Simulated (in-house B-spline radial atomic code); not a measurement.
Orbital energies and mean radii along the 99-electron series, configuration [Rn] 5f13. The effective charge is n√(-2ε), a non-relativistic measure. Computed with a B-spline radial code for spherical atoms: non-relativistic Hartree-Fock, average of the configuration, point nuclei.

For ions that NIST doesn't list, the configuration is carried over from the isoelectronic series.

This level leaves out relativity, spin-orbit splitting included, which matters for heavy ions.

| ion | Z | energy of 4d (Eh) | mean radius of 4d (bohr) | energy of 4f (Eh) | mean radius of 4f (bohr) | effective charge of 4d |
| --- | --- | --- | --- | --- | --- | --- |
| Md2+ | 101 | -40.991 | 0.31364 | -25.69 | 0.29486 | 36.218 |
| No3+ | 102 | -43.047 | 0.3092 | -27.47 | 0.29002 | 37.115 |
| Lr4+ | 103 | -45.196 | 0.30488 | -29.342 | 0.28535 | 38.03 |
| Rf5+ | 104 | ? | ? | ? | ? | ? |
| Db6+ | 105 | -49.753 | 0.29658 | -33.344 | 0.27645 | 39.901 |
| Sg7+ | 106 | -52.154 | 0.2926 | -35.467 | 0.27221 | 40.853 |
| Bh8+ | 107 | ? | ? | ? | ? | ? |
| Hs9+ | 108 | ? | ? | ? | ? | ? |
| Mt10+ | 109 | -59.819 | 0.28123 | -42.295 | 0.26024 | 43.752 |
| Ds11+ | 110 | -62.523 | 0.27763 | -44.719 | 0.25649 | 44.73 |
| Rg12+ | 111 | -65.299 | 0.27412 | -47.216 | 0.25284 | 45.712 |
| Cn13+ | 112 | -68.147 | 0.27069 | -49.783 | 0.2493 | 46.698 |
| Fl15+ | 114 | -74.054 | 0.26408 | -55.129 | 0.2425 | 48.68 |
| Mc16+ | 115 | -77.112 | 0.26088 | -57.907 | 0.23924 | 49.675 |
| Lv17+ | 116 | -80.239 | 0.25777 | -60.753 | 0.23606 | 50.672 |
| Ts18+ | 117 | -83.434 | 0.25472 | -63.667 | 0.23297 | 51.671 |
| Og19+ | 118 | -86.698 | 0.25174 | -66.649 | 0.22997 | 52.672 |

Fill in the row of Rf5+.

energy of 4d (Eh): -47.433; mean radius of 4d (bohr): 0.30068; energy of 4f (Eh): -31.302; mean radius of 4f (bohr): 0.28083; effective charge of 4d: 38.96.

Fill in the row of Bh8+.

energy of 4d (Eh): -54.633; mean radius of 4d (bohr): 0.28871; energy of 4f (Eh): -37.668; mean radius of 4f (bohr): 0.2681; effective charge of 4d: 41.812.

Fill in the row of Hs9+.

energy of 4d (Eh): -57.189; mean radius of 4d (bohr): 0.28493; energy of 4f (Eh): -39.944; mean radius of 4f (bohr): 0.26411; effective charge of 4d: 42.779.

How does the screening of 4d change?

Z less the effective charge goes from 64.78 at Z = 101 to 65.33 at Z = 118.

Timing: 17 timed runs behind this took 0.08 to 0.18 s of wall time each (median 0.11 s), on one thread (processor not recorded).
